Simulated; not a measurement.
All-electron atom: the californium ion Cf2+ in [Rn] 5f9 7s1 (not the ground configuration). Calculated with a radial shooting solver on a logarithmic mesh with Libxc functionals: scalar-relativistic Kohn-Sham, PBE, spin-unpolarised, spherical densities, finite nucleus; Fermi nuclear charge, rms radius 5.84 fm (estimated from 0.836 A^(1/3) + 0.57 fm).

Normalised radial functions P(r) = r R(r), r in bohr:

```
   r/bohr * 5s, o 5p (the largest magnitude, 1.58, reaches the edge; | marks zero, & curves that meet)
0.0008236                             o  *
 0.001125                             o  *
 0.001537                             o   *
   0.0021                             o    *
 0.002892                             |o   *
 0.003951                             |o    *
 0.005398                             | o  *
 0.007374                             | o  *
  0.01007                             |  *o
  0.01387                             *    o
  0.01895                         *   |      o
  0.02589                      *      |       o
  0.03537                     *       |      o
  0.04833                         *   |  o
  0.06655                         o   |   *
  0.09092                   o         |          *
   0.1242                     o       |       *
   0.1697                      *      |   o
   0.2337             *               |             o
   0.3192                         *   |        o
   0.4361                 o           |                  *
   0.5958    o                        |                          *
    0.814         o                   |               *
    1.121                     o       |    *
    1.531                           o |*
    2.092                             &
    2.858                             &
    3.905                             &
    5.377                             &
    7.346                             &
    10.04                             &
```

5s: eigenvalue -422.73 eV, 4 radial nodes at r = 0.0137, 0.0573, 0.149, 0.336 bohr, <r> = 0.589 bohr, 90 % of the charge inside 0.830 bohr. 5p: eigenvalue -283.55 eV, 3 radial nodes at r = 0.0548, 0.157, 0.368 bohr, <r> = 0.667 bohr, 90 % of the charge inside 0.946 bohr.

Run time: the run behind this took 0.25 s on one thread (processor not recorded).
